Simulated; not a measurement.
Start from `CO[SiH2][AlH][CH3]` and change one atom or group to get `CO[SiH2]OC`.

PBE0-D4/def2-TZVP geometries, multiplicity 1. Each molecule was computed in one conformer, which needn't be the lowest.

| property | `CO[SiH2][AlH][CH3]` |
| --- | --- |
| size of the dipole moment (ωB97M-V/def2-TZVPP) / D | 1.66 |
| HOMO energy (B3LYP/def2-TZVPP) / eV | -6.68 |
| HOMO–LUMO gap (PBE0/def2-TZVPP) / eV | 5.17 |
| HOMO–LUMO gap (ωB97M-V/def2-TZVPP) / eV | 8.82 |
| HOMO–LUMO gap (B3LYP/def2-TZVPP) / eV | 4.80 |
| size of the dipole moment (B3LYP/def2-TZVPP) / D | 1.63 |

Problem. What does the change do to each property? (An estimate is asked.)

Solution. The program gave:
```
                                          property  `CO[SiH2]OC`  shift
size of the dipole moment (ωB97M-V/def2-TZVPP) / D          1.11  -0.55
               HOMO energy (B3LYP/def2-TZVPP) / eV         -8.01  -1.33
              HOMO–LUMO gap (PBE0/def2-TZVPP) / eV          9.18   4.01
           HOMO–LUMO gap (ωB97M-V/def2-TZVPP) / eV         13.15   4.33
             HOMO–LUMO gap (B3LYP/def2-TZVPP) / eV          8.66   3.86
  size of the dipole moment (B3LYP/def2-TZVPP) / D          1.08  -0.55
```

With PBE0 the HOMO falls by 1.39 eV and the LUMO rises by 2.62 eV, so the gap widens by about 4.01 eV. PBE moves the HOMO by -0.98 eV and ωB97M-V by -1.77 eV. Dipoles are sizes alone; their direction can turn.

B3LYP here is the variant with VWN-RPA as its local correlation; programs differ in this.

Positive LUMOs are unbound, so they and the gaps depend on the basis.

Wall times of runs on species here (13 to 14 atoms): PBE0-D4/def2-TZVPP single point (2 runs), 3.3 to 4.8 s each; B97M-V/def2-TZVPP single point, 8.5 s; wB97M-V/def2-TZVPP single point (2 runs), 11 to 18 s each; PBE0-D4/def2-TZVP relaxation (2 runs), 53 to 81 s each; PBE0-D4/def2-TZVP vibrational analysis, 3.4 min. They ran on 4 threads of Arm Neoverse V1 or Intel Xeon Platinum 8259CL. The hosts were shared with other jobs. The program was a development build.
